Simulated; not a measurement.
Program: an electronic-structure code. Geometries: PBE0-D4/def2-TZVP. ΔE: electronic, gas phase. CCSD(T)/CBS adds triple-zeta CCSD(T) − MP2 to the extrapolated MP2 energy (def2 sets, frozen cores). One conformer a species, not always the lowest.

Reaction (substitution at a C–Si bond): `C[SiH](S)N[SiH3]` + `c1cc[nH]c1` → `Cn1cccc1` + `[SiH3]N[SiH2]S`

```
           species  CCSD(T)/CBS(def2) energy (Eh)
`C[SiH](S)N[SiH3]`                    -1074.20165
      `c1cc[nH]c1`                     -209.90399
        `Cn1cccc1`                     -249.15802
  `[SiH3]N[SiH2]S`                    -1034.92193
```

**Question.** Work out ΔE.

**Answer.** ΔE = (-249.15802) + (-1034.92193) − (-1074.20165) − (-209.90399) = 0.02569 Eh = +0.70 eV.

Largest T1 diagnostic among the species: 0.011.

In def2-TZVPP, CCSD(T) changes the Hartree–Fock value by +0.07 eV (the triples alone add −0.00 eV) and MP2 changes it by +0.08 eV. The D4 term adds +0.04 eV with B3LYP and +0.02 eV with PBE0; it sums over pairs of atoms, weighted by their polarisabilities, and B3LYP, whose exchange is more repulsive, gets the larger term.

B3LYP here is the variant with VWN-RPA as its local correlation; programs differ in this.

Wall times of runs on species here: PBE0-D4/def2-TZVP vibrational analysis (2 runs), 1.7 to 3.4 min each. They ran on 2 to 4 threads of Arm Neoverse V2 (where recorded). Some shared hosts; development build.
